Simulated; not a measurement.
Input (CCSD(T)/def2-SVPD):

Input:
```yaml
crystal:
  periodic: [false, false, false]
  atoms:
    - {symbol: Cl, position_ang: [-0.00000000, -0.00000000, -2.60541295]}
    - {symbol: I, position_ang: [0.00000000, 0.00000000, 0.00000000]}
    - {symbol: Cl, position_ang: [0.00000000, 0.00000000, 2.60541295]}
basis:
  gaussian:
    orbitals: def2-SVPD
total_charge: -1
magnetization: {spin_polarized: false}
correlation: {method: ccsd_t, electrons: outside_noble_gas}
output: {forces: true}
```

Output:

```
Functional definition: HF
integrals: 0.10 GiB planned
932 factors; integrals over basis functions are off by at most 1.8e-4 eV
mean field: 0.38 GiB planned
mean field evaluation 1: about -33073.7605 eV, gradient 1.6e1 eV
mean field evaluation 2: about -33073.9348 eV, gradient 1.6e1 eV
mean field evaluation 4: about -33074.7852 eV, gradient 1.4e0 eV
mean field evaluation 8: about -33074.7991 eV, gradient 1.6e-4 eV
mean field evaluation 16: about -33074.5860 eV, gradient 1.4e0 eV
mean field -33074.79905152 eV, -1215.4764462395 hartree, gradient 6.9e-7 eV, S^2 0.000000; 0 other end points of the search recorded, 0 dependent functions left out
19 core orbitals not correlated
reference -33074.79905152 eV, -1215.4764462395 hartree; 11, 11 occupied and 59, 59 virtual orbitals, 932 factors
densities: 0.30 GiB planned
second order -11.35430829 eV of doubles, -0.00000000 eV of singles
coupled cluster: 0.23 GiB planned
cycle   1  -11.87254202 eV  change   -5.2e-1 eV  update   8.7e-2
cycle   2  -12.10526602 eV  change   -2.3e-1 eV  update   2.7e-2
cycle   3  -12.17351941 eV  change   -6.8e-2 eV  update   1.5e-2
cycle   4  -12.17110941 eV  change    2.4e-3 eV  update   4.0e-3
cycle   5  -12.16867424 eV  change    2.4e-3 eV  update   1.5e-3
cycle   6  -12.16876801 eV  change   -9.4e-5 eV  update   4.6e-4
cycle   7  -12.16885800 eV  change   -9.0e-5 eV  update   1.4e-4
cycle   8  -12.16889867 eV  change   -4.1e-5 eV  update   4.8e-5
cycle   9  -12.16891022 eV  change   -1.2e-5 eV  update   1.4e-5
cycle  10  -12.16890659 eV  change    3.6e-6 eV  update   4.2e-6
cycle  11  -12.16890557 eV  change    1.0e-6 eV  update   1.4e-6
perturbative correction -0.39953201 eV, -0.0146825307 hartree
the calculation of the forces begins
Total energy: -33087.36748910 eV, -1215.9383278014 hartree
Atom 0 at    -0.000000    -0.000000    -2.605413 Å, force     0.000000    -0.000000    -0.234752 eV/Å
Atom 1 at     0.000000     0.000000     0.000000 Å, force     0.000000    -0.000000    -0.000000 eV/Å
Atom 2 at     0.000000     0.000000     2.605413 Å, force    -0.000000    -0.000000     0.234752 eV/Å
Dipole moment:     0.000000     0.000000    -0.000000 e Å
```
